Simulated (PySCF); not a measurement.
H4GaN (SMILES [NH2][GaH2]), singlet, geometry from GFN2-xTB (such geometries of metal compounds can be far from the true shape); HF/6-31G*, IEF-PCM(chloroform) (PySCF).

Here is a job for PySCF.
```python
from pyscf import gto, scf, solvent

mol = gto.Mole()
mol.atom = '''
    Ga    0.004596   -0.168039   -0.338956
    H    -1.256037   -0.094667   -1.233012
    H     1.283526   -0.910334   -0.794204
    N    -0.017286    0.631965    1.274753
    H    -0.797141    1.143391    1.672280
    H     0.748167    0.647063    1.939292
'''
mol.basis = '6-31g*'
mol.charge = 0
mol.spin = 0
mol.verbose = 4
mol.build()

mf = scf.RHF(mol)
mf = mf.PCM()
mf.with_solvent.method = 'IEF-PCM'
mf.with_solvent.eps = 4.7113
mf.kernel()
mf.analyze()
```

It wrote (shortened):

```
PySCF version 2.14.0

[INPUT] verbose = 4
[INPUT] num. atoms = 6
[INPUT] num. electrons = 42
[INPUT] charge = 0
[INPUT] spin (= nelec alpha-beta = 2S) = 0
[INPUT] symmetry False subgroup None
[INPUT] Mole.unit = angstrom
[INPUT] Symbol           X                Y                Z      unit          X                Y                Z       unit  Magmom
[INPUT]  1 Ga     0.004596000000  -0.168039000000  -0.338956000000 AA    0.008685181269  -0.317547688246  -0.640534008278 Bohr   0.0
[INPUT]  2 H     -1.256037000000  -0.094667000000  -1.233012000000 AA   -2.373565932320  -0.178894703034  -2.330054988302 Bohr   0.0
[INPUT]  3 H      1.283526000000  -0.910334000000  -0.794204000000 AA    2.425512613758  -1.720281941880  -1.500828047034 Bohr   0.0
[INPUT]  4 N     -0.017286000000   0.631965000000   1.274753000000 AA   -0.032665805789   1.194240770311   2.408934046468 Bohr   0.0
[INPUT]  5 H     -0.797141000000   1.143391000000   1.672280000000 AA   -1.506378172662   2.160695843293   3.160151203588 Bohr   0.0
[INPUT]  6 H      0.748167000000   0.647063000000   1.939292000000 AA    1.413830725437   1.222771855339   3.664730755560 Bohr   0.0

nuclear repulsion = 108.913846838798
number of shells = 26
number of NR pGTOs = 138
number of NR cGTOs = 54
basis = 6-31g*
ecp = {}

******** <class 'pyscf.solvent._attach_solvent.PCMRHF'> ********
method = PCMRHF
initial guess = minao
damping factor = 0
level_shift factor = 0
DIIS = <class 'pyscf.scf.diis.CDIIS'>
diis_start_cycle = 1
diis_space = 8
diis_damp = 0
SCF conv_tol = 1e-09
SCF conv_tol_grad = None
SCF max_cycles = 50
direct_scf = True
direct_scf_tol = 1e-13
******** <class 'pyscf.solvent.pcm.PCM'> (In testing) ********

WARN: PCM is an experimental feature. It is still in testing.
Features and APIs may be changed in the future.

lebedev_order = 29 (302 grids per sphere)
eps = 4.7113
frozen = False
Set gradient conv threshold to 3.16228e-05
Initial guess from minao.
PCM E_diel = -0.000431292046692722
Solvent Energy = -0.000431292046692722
init E= -1979.08621074347
  HOMO = -0.289760749243072  LUMO = 0.0331812025639673  gap/eV = 8.78770
PCM E_diel = -0.00442930715171104
Solvent Energy = -0.00442930715171104
cycle= 1 E= -1979.70792326243  delta_E= -0.622  |g|= 0.308  |ddm|= 2.14
  HOMO = -0.358366943839862  LUMO = 0.0744151596313749  gap/eV = 11.77660
PCM E_diel = -0.00406324679275316
Solvent Energy = -0.00406324679275316
cycle= 2 E= -1979.7310275482  delta_E= -0.0231  |g|= 0.169  |ddm|= 0.413
  HOMO = -0.396175620590795  LUMO = 0.07427523584475  gap/eV = 12.80162
PCM E_diel = -0.00435410758588217
Solvent Energy = -0.00435410758588217
cycle= 3 E= -1979.73604389032  delta_E= -0.00502  |g|= 0.0373  |ddm|= 0.118
  HOMO = -0.389863052482033  LUMO = 0.0766999610053283  gap/eV = 12.69583
PCM E_diel = -0.00442431397347177
Solvent Energy = -0.00442431397347177
cycle= 4 E= -1979.73652520655  delta_E= -0.000481  |g|= 0.00473  |ddm|= 0.0653
  HOMO = -0.388497848925938  LUMO = 0.0769777224303416  gap/eV = 12.66624
PCM E_diel = -0.00444238265253307
Solvent Energy = -0.00444238265253307
cycle= 5 E= -1979.73653327391  delta_E= -8.07e-06  |g|= 0.00228  |ddm|= 0.00744
  HOMO = -0.388990181232217  LUMO = 0.0769100242090164  gap/eV = 12.67779
PCM E_diel = -0.00445186934281605
Solvent Energy = -0.00445186934281605
cycle= 6 E= -1979.73653449789  delta_E= -1.22e-06  |g|= 0.000402  |ddm|= 0.00223
  HOMO = -0.388990173077091  LUMO = 0.0769068430448892  gap/eV = 12.67770
PCM E_diel = -0.00445588016548931
Solvent Energy = -0.00445588016548931
cycle= 7 E= -1979.73653462011  delta_E= -1.22e-07  |g|= 0.000109  |ddm|= 0.000947
  HOMO = -0.388983964055459  LUMO = 0.076914293440081  gap/eV = 12.67774
PCM E_diel = -0.0044569425810068
Solvent Energy = -0.0044569425810068
cycle= 8 E= -1979.73653463059  delta_E= -1.05e-08  |g|= 2.19e-05  |ddm|= 0.0003
  HOMO = -0.388979793336576  LUMO = 0.0769138814761101  gap/eV = 12.67761
PCM E_diel = -0.00445707229123784
Solvent Energy = -0.00445707229123784
cycle= 9 E= -1979.7365346311  delta_E= -5.11e-10  |g|= 5.72e-06  |ddm|= 6.42e-05
  HOMO = -0.388979810188296  LUMO = 0.0769140192113578  gap/eV = 12.67762
PCM E_diel = -0.00445707011993949
Solvent Energy = -0.00445707011993949
Extra cycle  E= -1979.73653463112  delta_E= -2.14e-11  |g|= 2.8e-06  |ddm|= 1.01e-05
converged SCF energy = -1979.73653463112
**** SCF Summaries ****
Total Energy =                       -1979.736534631117593
Nuclear Repulsion Energy =             108.913846838798193
One-electron Energy =                -2977.905372368267308
Two-electron Energy =                  889.259447968471477
Two-electron Coulomb Energy =          970.828662892255352
DFT Exchange-Correlation Energy =      -81.569214923783875
HOMO-LUMO gap [eV] =                    12.677616836130003
**** MO energy ****
MO #1   energy= -378.822954279882  occ= 2
MO #2   energy= -48.2007739528314  occ= 2
MO #3   energy= -42.5325823650715  occ= 2
MO #4   energy= -42.5296131386676  occ= 2
MO #5   energy= -42.5289833900737  occ= 2
MO #6   energy= -15.5277874119626  occ= 2
MO #7   energy= -6.41129671068882  occ= 2
MO #8   energy= -4.50579334677872  occ= 2
MO #9   energy= -4.50074687286159  occ= 2
MO #10  energy= -4.50046360340802  occ= 2
MO #11  energy= -1.20450638413358  occ= 2
MO #12  energy= -1.19255142376636  occ= 2
MO #13  energy= -1.1924905260374   occ= 2
MO #14  energy= -1.19045931742034  occ= 2
MO #15  energy= -1.18885040974877  occ= 2
MO #16  energy= -1.08370815039488  occ= 2
MO #17  energy= -0.624370629527837 occ= 2
MO #18  energy= -0.614918366744598 occ= 2
MO #19  energy= -0.482640560378305 occ= 2
MO #20  energy= -0.423194102705245 occ= 2
MO #21  energy= -0.388979810188296 occ= 2
MO #22  energy= 0.0769140192113578 occ= 0
MO #23  energy= 0.121484521998067  occ= 0
MO #24  energy= 0.157209240962337  occ= 0
MO #25  energy= 0.163356467680885  occ= 0
MO #26  energy= 0.250595358759023  occ= 0
MO #27  energy= 0.275033583618457  occ= 0
MO #28  energy= 0.316016914303477  occ= 0
MO #29  energy= 0.318853608613075  occ= 0
 ** Mulliken pop on meta-lowdin orthogonal AOs  **
 ** Mulliken pop  **
 ** Mulliken atomic charges  **
charge of    0Ga =      0.49642
charge of    1H =     -0.12382
charge of    2H =     -0.12381
charge of    3N =     -0.68580
charge of    4H =      0.21852
charge of    5H =      0.21849
Dipole moment(X, Y, Z, Debye): -0.01415,  0.51171,  1.03133
```
